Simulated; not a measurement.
Species: neutral thorium. Configuration: [Rn] 6d2 7s2 (the NIST ground configuration). Method: scalar-relativistic Kohn-Sham, PBE, spin-unpolarised, spherical densities, finite nucleus; Fermi nuclear charge, rms radius 5.7848 fm; computed with a radial shooting solver on a logarithmic mesh with Libxc functionals.

Normalised radial functions P(r) = r R(r), r in bohr:

| r | 5d | 7s |
|---|---|---|
| 0.0006567 | 0.0000 | 0.0159 |
| 0.0009044 | 0.0000 | 0.0198 |
| 0.001246 | 0.0000 | 0.0243 |
| 0.001715 | 0.0001 | 0.0293 |
| 0.002362 | 0.0002 | 0.0345 |
| 0.003227 | 0.0005 | 0.0393 |
| 0.004444 | 0.0012 | 0.0427 |
| 0.00612 | 0.0027 | 0.0429 |
| 0.008428 | 0.0061 | 0.0375 |
| 0.01161 | 0.0138 | 0.0237 |
| 0.01598 | 0.0302 | 0.0001 |
| 0.02201 | 0.0632 | -0.0306 |
| 0.03031 | 0.1243 | -0.0581 |
| 0.04174 | 0.2234 | -0.0631 |
| 0.05749 | 0.3526 | -0.0266 |
| 0.07917 | 0.4554 | 0.0441 |
| 0.1082 | 0.4146 | 0.0915 |
| 0.1489 | 0.1112 | 0.0444 |
| 0.2051 | -0.3819 | -0.0808 |
| 0.2825 | -0.6652 | -0.1196 |
| 0.389 | -0.3163 | 0.0329 |
| 0.5357 | 0.5253 | 0.1827 |
| 0.7377 | 1.1541 | 0.0608 |
| 1.016 | 1.0844 | -0.2176 |
| 1.399 | 0.5907 | -0.2519 |
| 1.927 | 0.1894 | 0.0741 |
| 2.632 | 0.0344 | 0.4454 |
| 3.625 | 0.0028 | 0.5764 |
| 4.992 | 0.0001 | 0.4302 |
| 6.874 | 0.0000 | 0.1992 |
| 9.467 | 0.0000 | 0.0552 |
| 13.04 | 0.0000 | 0.0079 |

5d: eigenvalue -90.922 eV, 2 radial nodes at r = 0.161, 0.443 bohr, <r> = 0.929 bohr, 90 % of the charge inside 1.35 bohr. 7s: eigenvalue -4.407 eV, 6 radial nodes at r = 0.0160, 0.0655, 0.168, 0.369, 0.791, 1.82 bohr, <r> = 4.07 bohr, 90 % of the charge inside 5.93 bohr.

Run time: the run behind this needed 0.16 s (wall time) on one thread (processor not recorded).
